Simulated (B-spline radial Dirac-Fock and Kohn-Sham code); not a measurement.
# Dipole and non-dipole photoemission parameters of Rf 4f7/2

System: the Rf atom, 1s2 2s2 2p6 3s2 3p6 3d10 4s2 4p6 4d10 4f14 5s2 5p6 5d10 5f14 6s2 6p6 6d2 7s2 (predicted ground configuration); threshold 700.3 eV (orbital energy of the model). Model: Dirac-Hartree-Slater photoionisation with a Latter tail; cross sections with all multipoles, angular parameters from the dipole term and its interference with E2. Program: a B-spline atomic structure program.

For linearly polarised light dσ/dΩ = σ/(4π) [1 + β P₂(cos θ) + (δ + γ cos²θ) sin θ cos φ], with θ from the polarisation vector and φ the angle between the beam and the projection of the electron momentum on the plane normal to the polarisation.

```csv
hν (eV),σ (kb),β,γ,δ
870,2080,0.534,-0.010,-0.002
1000,1700,0.377,-0.041,-0.006
1070,1490,0.415,-0.055,-0.006
1100,1410,0.437,-0.061,-0.006
1130,1340,0.461,-0.066,-0.005
1253.6,1070,0.562,-0.082,0.002
1650,555,0.802,-0.073,0.029
2110,284,0.946,0.009,0.055
2270,230,0.977,0.046,0.064
3540,58.8,1.067,0.377,0.117
5414.7,13.9,1.038,0.817,0.183
8080,?,?,?,?
9210,1.97,0.915,1.435,0.308
10700,1.10,0.871,1.607,0.356
12500,0.594,0.823,1.781,0.412
```

Q: Give the values at 8080 eV.

A: σ = 3.24 kb, β = 0.951, γ = 1.282, δ = 0.272.

Values without a named source are computed, but for edge energies of neutral atoms, which are taken from tables.
